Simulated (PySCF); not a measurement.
One of the candidates below gave these computed data.

All candidates are CH12OSi4.

- Dipole: 1.92 D [CAM-B3LYP/def2-SVPD]
- 13C NMR: chemical shifts (computed TMS as zero) by class: 4.9 (1 C) ppm [GIAO PBE0/pcSseg-1]
- UV, first state: lowest singlet excitation: 6.45 eV (192 nm, f = 0.105) [TDDFT CAM-B3LYP/def2-SVPD]
- Triplet: lowest triplet excitation (Tamm–Dancoff): 5.70 eV [TDA CAM-B3LYP/def2-SVPD]
- Rotational structure: rotational constants A, B, C: 1.498, 0.999, 0.702 GHz [GFN2-xTB]
- Polarisability: 133.9 au [CAM-B3LYP/def2-SVPD]
- UV, strongest line: among the 8 lowest singlet transitions: S6 at 7.20 eV (172 nm, f = 0.187) [TDDFT CAM-B3LYP/def2-SVPD]

Gas-phase values; electronic properties from PySCF, density fitting. Levels stand in brackets. Geometry: GFN2-xTB, one conformer, isolated molecule. NMR values are class means; diastereotopic atoms form classes of their own.

Task: Which candidate is it?
A. `CO[SiH2][SiH2][SiH2][SiH3]`
B. `C[Si@H](O)[SiH]([SiH3])[SiH3]`
C. `[SiH3]C[SiH2]O[SiH2][SiH3]`
D. `O[SiH2]C[SiH2][SiH2][SiH3]`

Result: B. It is `C[Si@H](O)[SiH]([SiH3])[SiH3]`. Numbering: `[CH3:1][Si@H:2]([OH:3])[SiH:4]([SiH3:5])[SiH3:6]`. Its formula, CH12OSi4, gives 0 degrees of unsaturation, so no ring and no π bond. The one carbon: Si-methyl carbon [C1] (4.9 ppm). The optimised geometry has point group C1 and is an asymmetric top.

The others, at the same levels:
- `O[SiH2]C[SiH2][SiH2][SiH3]` fails: its computed 13C shifts are -3.4 (1 C) ppm and rotational constant A is 1.827 GHz (against 1.498 GHz).
- `[SiH3]C[SiH2]O[SiH2][SiH3]` fails: its computed 13C shifts are -5.6 (1 C) ppm and rotational constant A is 1.670 GHz (against 1.498 GHz).
- `CO[SiH2][SiH2][SiH2][SiH3]` fails: its computed 13C shifts are 56.1 (1 C) ppm and rotational constant A is 1.584 GHz (against 1.498 GHz).

Each candidate is one conformer, not necessarily the lowest. The conformers computed, where there is a choice (atom-mapped SMILES and torsion angles):
- `[CH3:1][Si@H:2]([OH:3])[SiH:4]([SiH3:5])[SiH3:6]`: C1–Si2–Si4–Si5 169°, H–O3–Si2–C1 53°
- `[OH:1][SiH2:2][CH2:3][SiH2:4][SiH2:5][SiH3:6]`: O1–Si2–C3–Si4 43°, Si2–C3–Si4–Si5 62°, C3–Si4–Si5–Si6 31°, H–O1–Si2–C3 51°
- `[SiH3:1][CH2:2][SiH2:3][O:4][SiH2:5][SiH3:6]`: Si1–C2–Si3–O4 61°, C2–Si3–O4–Si5 -4°, Si3–O4–Si5–Si6 41°
- `[CH3:1][O:2][SiH2:3][SiH2:4][SiH2:5][SiH3:6]`: C1–O2–Si3–Si4 180°, O2–Si3–Si4–Si5 2°, Si3–Si4–Si5–Si6 -41°

Run times: 8 timed runs behind this (inputs of 18 atoms) took 40 to 77 s of wall time each (median 57 s), on one thread of various Arm Neoverse and Intel Xeon processors. Of these: PBE0/pcSseg-1 NMR shielding (4 runs), 40 to 47 s each; TDDFT CAM-B3LYP/def2-SVPD, 77 s. This isn't a like-for-like benchmark. The hosts were shared with other jobs, which can slow a run.
